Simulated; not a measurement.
Reaction (formal loss of a carbene): `CO[SiH](F)SC` → `[CH2]` (triplet) + `CS[SiH](O)F`

Gas-phase electronic energies from the program, PBE0-D4/def2-TZVP geometries. CCSD(T)/CBS is the MP2 limit (def2-TZVPP, def2-QZVPP) plus CCSD(T) − MP2 in def2-TZVPP, frozen cores. This one scheme is used for every species. DFT in def2-TZVPP. B3LYP here is the variant with VWN-RPA as its local correlation; programs differ in this. Triplets are unrestricted, without spin–orbit coupling. One conformer a species, not always the lowest.

```
             level  ΔE (kJ/mol)  difference from CCSD(T)/CBS
         r2SCAN-D4        358.4                        -21.0
          B3LYP-D4        379.8                          0.4
           ωB97X-V        395.5                         16.1
               PBE        381.0                          1.6
              PBE0        372.3                         -7.1
             B3LYP        369.0                        -10.4
   CCSD/def2-TZVPP        359.5                        -19.9
CCSD(T)/def2-TZVPP        370.0                         -9.4
     HF/def2-QZVPP        243.9                       -135.5
    MP2/def2-QZVPP        383.4                          4.0
       CCSD(T)/CBS        379.4                            0
```

Largest T1 diagnostic among the species: 0.011.

From PBE to PBE0 (25 % exact exchange), in def2-TZVPP and without D4, ΔE moves by −8.8 kJ/mol. In def2-TZVPP, CCSD(T) changes the Hartree–Fock value by +126.5 kJ/mol (the triples alone add +10.5 kJ/mol) and MP2 changes it by +134.4 kJ/mol.

CCSD(T)/CBS has its own doubt, a few kJ/mol and more with outer-core shells, so smaller differences from it don't rank the levels.

Wall-clock times of runs on species here (3 to 13 atoms): PBE0-D4/def2-TZVP vibrational analysis, 1.9 s on 2 threads; PBE0-D4/def2-TZVP relaxation (3 runs), 2.4 to 39 s each on 2 to 4 threads, plus one NVIDIA H100 GPU for one of the runs. They ran on AMD EPYC 7R13 or Arm Neoverse V1. The hosts and some GPUs were shared with other jobs. The program was a development build.
